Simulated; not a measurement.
Species: Ca VIII. Configuration: [Ne] 3s1.5 3p1 4p0.5 (fractional occupations, a model configuration). All-electron calculation, scalar-relativistic Kohn-Sham, PBE, spin-polarised, spherical densities, finite nucleus; open shells are filled with parallel spins first; Fermi nuclear charge, rms radius 3.4776 fm. Program: a radial shooting solver on a logarithmic mesh with Libxc functionals.

Radial electron density D(r) = 4 pi r^2 rho(r):

```
   r/bohr * D(r) (the largest magnitude, 24.1, reaches the edge; | marks zero)
 0.002501 |*
 0.002842 |*
 0.003205 |*
 0.003642 | *
  0.00414 | *
 0.004705 |  *
 0.005305 |   *
 0.006029 |    *
 0.006853 |     *
 0.007726 |      *
 0.008781 |        *
 0.009981 |          *
  0.01134 |            *
  0.01279 |               *
  0.01454 |                  *
  0.01652 |                     *
  0.01863 |                         *
  0.02117 |                             *
  0.02406 |                                  *
  0.02735 |                                      *
  0.03083 |                                          *
  0.03505 |                                              *
  0.03983 |                                                  *
  0.04491 |                                                    *
  0.05104 |                                                     *
  0.05801 |                                                    *
  0.06593 |                                                  *
  0.07434 |                                                *
  0.08449 |                                            *
  0.09603 |                                         *
   0.1083 |                                      *
   0.1231 |                                     *
   0.1399 |                                      *
    0.159 |                                         *
   0.1792 |                                             *
   0.2037 |                                                  *
   0.2315 |                                                     *
    0.261 |                                                      *
   0.2967 |                                                    *
   0.3372 |                                              *
   0.3832 |                                      *
   0.4321 |                             *
   0.4911 |                    *
   0.5582 |              *
   0.6293 |          *
   0.7153 |        *
   0.8129 |       *
   0.9239 |       *
    1.042 |      *
    1.184 |    *
    1.346 |   *
    1.517 | *
    1.724 |*
     1.96 |*
    2.228 |*
    2.511 |*
    2.854 *
    3.244 *
    3.658 *
    4.157 *
    4.725 *
     5.37 *
```

D(r) has 2 maxima, at r = 0.0523, 0.257 bohr, and minima at 0.124 bohr, inside which lie 2.16 electrons.

Time and hardware: the run behind this took 0.15 s of wall time on one thread (processor not recorded).
